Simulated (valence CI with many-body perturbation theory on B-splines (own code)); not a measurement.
**Energy levels of At XXI**

Method: configuration interaction combined with many-body perturbation theory (CI+MBPT): five valence electrons over a frozen Dirac-Fock core [Kr] 4d10 4f14, a basis of 9 s, 9 p, 8 d, 6 f, 3 g, 1 h functions for each j, with the one-electron correlation potential Σ1 (screened to all orders), the two-electron term Σ2, the three-electron term Σ3, Breit, model QED; selected single and double excitations, second order for the rest, scaled by the run's own slope (own B-spline code, finite nucleus).

No measured levels were compared; by estimate levels hold to about 250 cm⁻¹ or 0.2 % of their energy and the worst to 1 %, as in measured heavy ions of charge 2 to 7. The list stops below the first excitations out of the core.

Levels 1 to 5 of 5, with energies above the lowest level, (5s^2 5p1/2^2 5p3/2) J=3/2. "Leading %" is the weight of the configuration and term that name the level; weights of strongly mixed levels are sums over their largest components and can fall short, so below about 35 % the name and the second component can differ from the true leading terms, or belong to a minority configuration. In the jj column 3d3/2^4 stands for four electrons in 3d with j = 3/2. Lifetimes count E1, E2, E3, M1 and M2 decay at the calculated energies, and are blank where another channel may lead or the interval is too uncertain; long ones can be off by a factor of two.

```json
{"No.": "1", "Configuration": "5s2.5p3", "Term": "2P°", "J": "3/2", "E (cm⁻¹)": "0", "Leading %": "46", "g": "1.378", "Leading jj": "5s^2 5p1/2^2 5p3/2 (99 %)", "Lifetime": ""}
{"No.": "2", "Configuration": "5s2.5p3", "Term": "4S°", "J": "3/2", "E (cm⁻¹)": "282240", "Leading %": "54", "g": "1.453", "Leading jj": "5s^2 5p1/2 5p3/2^2 (99 %)", "Lifetime": "2.28 μs"}
{"No.": "3", "Configuration": "5s2.5p3", "Term": "2D°", "J": "5/2", "E (cm⁻¹)": "304710", "Leading %": "99", "g": "1.199", "Leading jj": "5s^2 5p1/2 5p3/2^2 (99 %)", "Lifetime": "9.14 μs"}
{"No.": "4", "Configuration": "5s2.5p3", "Term": "2P°", "J": "1/2", "E (cm⁻¹)": "333170", "Leading %": "99", "g": "0.663", "Leading jj": "5s^2 5p1/2 5p3/2^2 (99 %)", "Lifetime": "3.02 μs"}
{"No.": "5", "Configuration": "5s2.5p3", "Term": "2P°", "J": "3/2", "E (cm⁻¹)": "619820", "Leading %": "53", "g": "1.300", "Leading jj": "5s^2 5p3/2^3 (98 %)", "Lifetime": "1.06 μs"}
```

The ionisation energy to 5s2.5p2 3P_0 of the next ion comes out as 521.44 eV (NIST: 540 ± 30 eV (theoretical)). All 5 levels together are meant to be complete up to 645540 cm⁻¹.

Run time: the calculation behind this took 95 s of wall time on one thread of Arm Neoverse V2. The host was shared, so the time is rough.
